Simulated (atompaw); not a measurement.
# LDA (PW92) PAW (atompaw) dataset for Re (Z = 75), scalar-relativistic all-electron reference.

The input file (atompaw 4.2.0.5):

```
Re 75
LDA-PW scalarrelativistic loggrid 2001 logderivrange -2 5 176
6 6 5 4 0 0
6 0 1.5
6 1 0
5 2 5.5
0 0 0
c
c
c
c
c
v
c
c
c
c
v
c
c
v
c
2
3.00 2.95 2.30 2.90
y
0.05
n
y
3.55
n
y
4.6
n
custom rrkj vanderbiltortho besselshape
3 -0.5 troulliermartins
3.00
2.30
3.00
3.00
3.00
3.00
PWSCFOUT
UPFDX 0.0125d0 UPFXMIN -7.d0 UPFZMESH 75.d0
END
```

Command:

```bash
atompaw < Re.input > Re.log
```

Output (summary file):

```
[... start of the log left out ...]
   Valence                  :     -655.51968620735477

 PAW parameters:
       lmax =            2
         rc =    3.0181283919792654
        irc =         1522
   rc_shape =    2.9568071113954466
    rc_vloc =    2.3112446404695830
    rc_core =    2.9166199790365317
   Vloc: Norm-conserving Troullier-Martins with l= 3;e=  -5.0000E-01
   Projector type: RRKJ pseudization + Vanderbilt ortho.
   Bessel compensation charge shape zeroed at   2.9568E+00

 Number of basis functions     6
 No.   n  nodes  l      Energy         Cp coeff         Occ
  1    6    5    0   -0.4287708E+00  0.1681706E+02  0.1500000E+01
  2  999    6    0    0.5000000E-01  0.7635835E+01  0.0000000E+00
  3    6    4    1   -0.9550816E-01  0.2516013E+02  0.0000000E+00
  4  999    5    1    0.3550000E+01  0.6623221E+00  0.0000000E+00
  5    5    2    2   -0.3572978E+00  0.6193639E+01  0.5500000E+01
  6  999    3    2    0.4600000E+01 -0.7085894E-02  0.0000000E+00

 Eigenvalues of overlap operator (in the basis of projectors):
    1       -4.44636203E-02
    2        1.40175169E-02
    3        6.36810260E-01
    4        3.26553554E+01
    5        3.59964112E+03
    6        6.40212588E+03

The overlap operator has at least one negative eigenvalue!
It might be not positive definite...
Program is stopping.
This probably means that your projectors are too similar
or that your PAW basis is incomplete.
Advice: try to change your input parameters (f.i. : reference energies).
```

The run stopped because the overlap operator built from these waves and projectors is not positive definite.

The run took about 22 s on one core of a shared server CPU.
